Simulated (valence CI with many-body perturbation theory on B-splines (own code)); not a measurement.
## Lv⁷⁵⁺: E2, M1 decay

Computed by configuration interaction combined with many-body perturbation theory (CI+MBPT): five valence electrons over a frozen Dirac-Fock core [Kr], a basis of 7 s, 7 p, 8 d, 6 f, 4 g, 1 h functions for each j, with the one-electron correlation potential Σ1 (screened to all orders), the two-electron term Σ2, the three-electron term Σ3, Breit, model QED; selected single and double excitations, second order for the rest (own B-spline code, finite nucleus).

The last digits are not significant, and no measured levels were compared; by estimate large intervals hold to a few tenths of a per cent, small ones and those within an open d or f shell to about a per cent. The list stops below the first excitations out of the core. Only levels of the ground parity were solved; by the run's estimate the other parity begins above the list, which can be wrong where configurations are misplaced. The start configuration was taken from a lighter ion of the sequence.

Lines 1 to 13 of 13 in falling wavelength, among levels below 269.31 eV, chosen from the decays that carry over 1 % of a level's rate. Wavelengths and rates use the calculated energies. Electric multipoles are in the length gauge, E1 and E2 with the static RPA response of the core. S is in atomic units (e²a₀⁴ for E2 and M2, e²a₀⁶ for E3), for M1 in squared Bohr magnetons. Weak lines are less certain than strong ones. Lines between different terms over intervals too small for the method are left out, as are lines whose strength nearly cancels. The highest levels of a list are the least certain.

Levels are named by their leading jj configuration (3d3/2^4 stands for four electrons in 3d with j = 3/2), which in mixed levels can hold well under half, so a name can repeat and another be missing. Letters in brackets count levels of one name in rising energy.

| λ vac (Å) | Upper | Lower | Type | A (s⁻¹) | S (a.u.) |
| --- | --- | --- | --- | --- | --- |
| 8976 | (4d3/2^3 4d5/2^2) J=11/2 | (4d3/2^3 4d5/2^2) J=7/2 [a] | E2 | 7.58e-08 | 4.73e-05 |
| 1105 | (4d3/2^3 4d5/2^2) J=1/2 | (4d3/2^3 4d5/2^2) J=3/2 [a] | M1 | 1.04e+04 | 1.04e+00 |
| 748.4 | (4d3/2^3 4d5/2^2) J=5/2 [b] | (4d3/2^3 4d5/2^2) J=5/2 [a] | M1 | 1.13e+04 | 1.06e+00 |
| 70.05 | (4d3/2^3 4d5/2^2) J=5/2 [a] | (4d3/2^4 4d5/2) J=5/2 | M1 | 7.93e+07 | 6.07e+00 |
| 67.04 | (4d3/2^3 4d5/2^2) J=7/2 [a] | (4d3/2^4 4d5/2) J=5/2 | M1 | 3.34e+07 | 2.99e+00 |
| 66.48 | (4d3/2^3 4d5/2^2) J=3/2 [a] | (4d3/2^4 4d5/2) J=5/2 | M1 | 6.64e+07 | 2.89e+00 |
| 65.10 | (4d3/2^3 4d5/2^2) J=9/2 | (4d3/2^4 4d5/2) J=5/2 | E2 | 9.04e+04 | 9.44e-04 |
| 64.05 | (4d3/2^3 4d5/2^2) J=5/2 [b] | (4d3/2^4 4d5/2) J=5/2 | M1 | 5.43e+05 | 3.18e-02 |
| 64.05 | (4d3/2^3 4d5/2^2) J=5/2 [b] | (4d3/2^4 4d5/2) J=5/2 | E2 | 3.02e+05 | 1.74e-03 |
| 63.17 | (4d3/2^3 4d5/2^2) J=7/2 [b] | (4d3/2^4 4d5/2) J=5/2 | M1 | 1.32e+06 | 9.88e-02 |
| 62.70 | (4d3/2^3 4d5/2^2) J=1/2 | (4d3/2^4 4d5/2) J=5/2 | E2 | 2.61e+05 | 4.51e-04 |
| 58.77 | (4d3/2^3 4d5/2^2) J=3/2 [b] | (4d3/2^4 4d5/2) J=5/2 | M1 | 3.02e+06 | 9.10e-02 |
| 58.77 | (4d3/2^3 4d5/2^2) J=3/2 [b] | (4d3/2^4 4d5/2) J=5/2 | E2 | 1.54e+05 | 3.87e-04 |

The calculation behind this took 1.8 min of wall time on one thread of Arm Neoverse V2. The host was shared, so the time is rough.
